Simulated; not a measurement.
C₂H₄BBr, SMILES `BrC1BC1`. Total charge 0; spin multiplicity 1.

Z-matrix (Å, degrees):
```
C
B 1 1.523
C 1 1.528 2 59.9
Br 1 1.926 2 111.2 3 109.0
H 1 1.081 2 129.1 3 -105.5
H 2 1.182 1 147.6 3 -171.0
H 3 1.086 1 120.7 2 111.6
H 3 1.089 1 112.9 2 -111.0
```

List the harmonic frequencies (cm⁻¹, unscaled) at PBE0-D4/def2-TZVP. (Best estimate.)

Computed: 96, 270, 471, 573, 682, 786, 893, 948, 960, 999, 1048, 1165, 1253, 1391, 2755, 3115, 3188, 3213.

Is this a minimum?

Yes, all 18 modes are real.

Give the ideal-gas thermochemistry at 298.15 K and 1 bar (rigid rotor, harmonic oscillator; point group C1, symmetry number 1).

Zero-point energy 142.4 kJ/mol; H(298) − E = 157.8 kJ/mol; entropy 306.2 J/(mol·K), of which translation 168.4, rotation 106.2, vibration 31.5; G(298) − E = 66.5 kJ/mol. Modes under 100 cm⁻¹ are hindered rotations or soft bends, so the harmonic entropy is rough.

And at 400, 500, 600, 800 and 1000 K?


| T (K) | H − E (kJ/mol) | S (J/mol/K) | G − E (kJ/mol) |
| --- | --- | --- | --- |
| 400 | 166.4 | 331.1 | 34.0 |
| 500 | 176.5 | 353.4 | -0.3 |
| 600 | 187.7 | 373.9 | -36.6 |
| 800 | 212.8 | 409.9 | -115.1 |
| 1000 | 240.5 | 440.7 | -200.3 |

Wall times of runs on this molecule (8 atoms): PBE0-D4/def2-TZVP relaxation, 47 s; PBE0-D4/def2-TZVP vibrational analysis, 2.2 min. They ran on 2 threads of Arm Neoverse V2. The hosts were shared, so the times are rough. The program was a development build.
